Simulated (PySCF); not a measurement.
# Calculated NMR data

- GFN2-xTB structure
- NMR shieldings at PBE0/pcSseg-1/GIAO
- run in PySCF
- gas phase, relativity neglected, one conformer, fast rotation and ring inversion assumed for equivalent nuclei

Shifts are taken against calculated references (same method and geometry level): ¹H and ¹³C against TMS. Splittings of carbon signals by F and P are missing where no couplings were computed. Where no couplings were computed, multiplicities follow the n + 1 count of equivalent neighbours, and m marks all less simple cases (inequivalent or close neighbours, rings, F or P nearby). Shifts are as computed. Against solution values, carbons near 30 ppm lie about +3 ppm off and those near 130 ppm about +5 ppm. Of 1211 compounds with measured shifts, 218 miss one by over three times the rms of a fit or turn the order of signals round; such compounds aren't used in these exercises.

**1.** `InChI=1S/C6H8NP/c1-5-3-6(2)8-7-4-5/h3-4H,1-2H3`. ¹H NMR (600 MHz, computed): δ 9.54 (m, 1H), 8.00 (m, 1H), 2.71 (m, 3H), 2.58 (s, 3H). ¹³C{¹H} NMR (computed): δ 187.0, 159.3, 146.1, 133.6, 23.3, 22.4.

**2.** `C=C[C@@H]1[SiH2]O[SiH2]OC1=O`, C₄H₈O₃Si₂. ¹H NMR (600 MHz, computed): δ 6.65 (m, 1H), 5.44 (m, 1H), 5.34 (m, 1H), 5.16 (m, 1H), 5.16 (m, 1H), 5.09 (m, 1H), 4.95 (m, 1H), 3.44 (m, 1H). ¹³C{¹H} NMR (computed): δ 173.3 (C), 138.5 (CH), 121.5 (CH2), 51.5 (CH).

Of two timed runs behind this (PBE0/pcSseg-1 NMR shielding; inputs of 16 to 17 atoms), the shorter took 29 s of wall time and the longer 66 s, on one thread of Arm Neoverse V1 (where recorded). Some hosts were shared with other jobs, which can slow a run.
